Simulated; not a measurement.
Input:

Input:
```yaml
crystal:
  periodic: [false, false, false]
  atoms:
    - {symbol: C, position_ang: [-2.38256365, -0.00941317, 0.17512316]}
    - {symbol: C, position_ang: [-1.07179191, 0.39012302, 0.08427846]}
    - {symbol: C, position_ang: [-0.00505865, -0.48402376, -0.00637799]}
    - {symbol: Cl, position_ang: [1.62069297, 0.06296259, -0.11833539]}
    - {symbol: H, position_ang: [-3.18143663, 0.71408958, 0.24397574]}
    - {symbol: H, position_ang: [-2.65390982, -1.05719620, 0.18047044]}
    - {symbol: H, position_ang: [-0.84544331, 1.45115902, 0.08242589]}
    - {symbol: H, position_ang: [-0.11450544, -1.55853309, -0.01331228]}
basis:
  gaussian:
    orbitals: 6-31G*
hamiltonian:
  xc: {name: PBE0}
magnetization: {spin_polarized: true, initial_magnetization: 1}
```

**Question.** What final total energy does it print?

**Answer.** -576.54730 Eh (PBE0/6-31G*).
